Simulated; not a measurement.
Geometry (Å), basis aug-cc-pVTZ:
```xyz
1

H      0.00000     0.00000     0.00000
```

Output of a run of the program:

```
Functional definition: HF
integrals: 0.00 GiB planned
115 factors; integrals over basis functions are off by at most 1.5e-4 eV
mean field: 0.04 GiB planned
mean field evaluation 1: about -13.2452 eV, gradient 1.3e0 eV
mean field evaluation 2: about -13.2432 eV, gradient 1.3e0 eV
mean field evaluation 4: about -13.2700 eV, gradient 9.6e-2 eV
mean field evaluation 8: about -13.2694 eV, gradient 1.1e-7 eV
mean field evaluation 16: about -13.2694 eV, gradient 2.2e-6 eV
mean field -13.26935267 eV, -0.4876397162 hartree, gradient 2.2e-6 eV, S^2 0.000000; 0 other end points of the search recorded, 0 dependent functions left out; unrestricted orbitals would lower it
reference -13.26935267 eV, -0.4876397162 hartree; 1, 1 occupied and 22, 22 virtual orbitals, 115 factors
second order -0.76929021 eV of doubles, -0.00000000 eV of singles
coupled cluster: 0.04 GiB planned
cycle   1  -0.93764544 eV  change   -1.7e-1 eV  update   5.0e-2
cycle   2  -1.03598070 eV  change   -9.8e-2 eV  update   2.4e-2
cycle   3  -1.05820745 eV  change   -2.2e-2 eV  update   1.1e-2
cycle   4  -1.06004181 eV  change   -1.8e-3 eV  update   4.0e-3
cycle   5  -1.05917315 eV  change    8.7e-4 eV  update   3.7e-4
cycle   6  -1.05911155 eV  change    6.2e-5 eV  update   4.5e-5
cycle   7  -1.05913928 eV  change   -2.8e-5 eV  update   1.0e-5
cycle   8  -1.05913405 eV  change    5.2e-6 eV  update   2.1e-6
cycle   9  -1.05913309 eV  change    9.7e-7 eV  update   5.7e-7
coupled cluster: 0.04 GiB planned
perturbative correction 0.00000000 eV, 0.0000000000 hartree
Total energy: -14.32848575 eV, -0.5265621392 hartree
```

Problem. Write an input that produces this run.

Solution. Several could match; the one computed here: 
Input:
```yaml
crystal:
  periodic: [false, false, false]
  atoms:
    - {symbol: H, position_ang: [0.00000000, 0.00000000, 0.00000000]}
basis:
  gaussian:
    orbitals: aug-cc-pVTZ
total_charge: -1
magnetization: {spin_polarized: false}
correlation: {method: ccsd_t, electrons: outside_noble_gas}
scf: {lower_state_search: full}
```
